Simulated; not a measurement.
The numbers below are computed, except where a source is named.
Effect of the nuclear size on neutral roentgenium, [Rn] 5f14 6d10 7s1. Level of theory: Dirac Kohn-Sham, LDA (Slater exchange, Perdew-Wang correlation), spin-unpolarised, spherical densities, finite nucleus; Fermi nuclear charge, rms radius 6.05 fm (a radial shooting solver on a logarithmic mesh with Libxc functionals). The rms radius is varied about that value; shifts are against it.

[
 {"rms radius (fm)": "5.102", "total energy shift (eV)": "-716", "density at nucleus (e/bohr^3)": "3.715e+07", "1s1/2 shift (meV)": "-256000", "2s1/2 shift (meV)": "-54000", "6s1/2 shift (meV)": "-268", "6p1/2 shift (meV)": "-38.1", "7s1/2 shift (meV)": "-28.1", "6d5/2 shift (meV)": "5.05", "7p1/2 (empty) shift (meV)": "-1.08"},
 {"rms radius (fm)": "5.7496", "total energy shift (eV)": "-229", "density at nucleus (e/bohr^3)": "3.334e+07", "1s1/2 shift (meV)": "-82100", "2s1/2 shift (meV)": "-17300", "6s1/2 shift (meV)": "-85.7", "6p1/2 shift (meV)": "-12.2", "7s1/2 shift (meV)": "-8.97", "6d5/2 shift (meV)": "1.62", "7p1/2 (empty) shift (meV)": "-0.346"},
 {"rms radius (fm)": "6.0522", "total energy shift (eV)": "0", "density at nucleus (e/bohr^3)": "3.183e+07", "1s1/2 shift (meV)": "0.000", "2s1/2 shift (meV)": "0.000", "6s1/2 shift (meV)": "0.000", "6p1/2 shift (meV)": "0.000", "7s1/2 shift (meV)": "0.000", "6d5/2 shift (meV)": "0.000", "7p1/2 (empty) shift (meV)": "0.000"},
 {"rms radius (fm)": "6.5969", "total energy shift (eV)": "416", "density at nucleus (e/bohr^3)": "2.944e+07", "1s1/2 shift (meV)": "149000", "2s1/2 shift (meV)": "31300", "6s1/2 shift (meV)": "155", "6p1/2 shift (meV)": "22.3", "7s1/2 shift (meV)": "16.2", "6d5/2 shift (meV)": "-2.93", "7p1/2 (empty) shift (meV)": "0.632"},
 {"rms radius (fm)": "6.7119", "total energy shift (eV)": "504", "density at nucleus (e/bohr^3)": "2.898e+07", "1s1/2 shift (meV)": "180000", "2s1/2 shift (meV)": "37900", "6s1/2 shift (meV)": "188", "6p1/2 shift (meV)": "27.0", "7s1/2 shift (meV)": "19.7", "6d5/2 shift (meV)": "-3.56", "7p1/2 (empty) shift (meV)": "0.767"}
]

Slopes of the eigenvalues against <r^2> in GHz/fm^2, as finite differences over the two radii next to the reference (eigenvalue slopes, not the field-shift constants of lines): 1s1/2 5340000, 2s1/2 1120000, 6s1/2 5570, 6p1/2 798, 7s1/2 582, 6d5/2 -105, 7p1/2 (empty) 22.6.

Time and hardware: 5 timed runs behind this needed 0.25 s of wall time each, on one thread (processor not recorded).
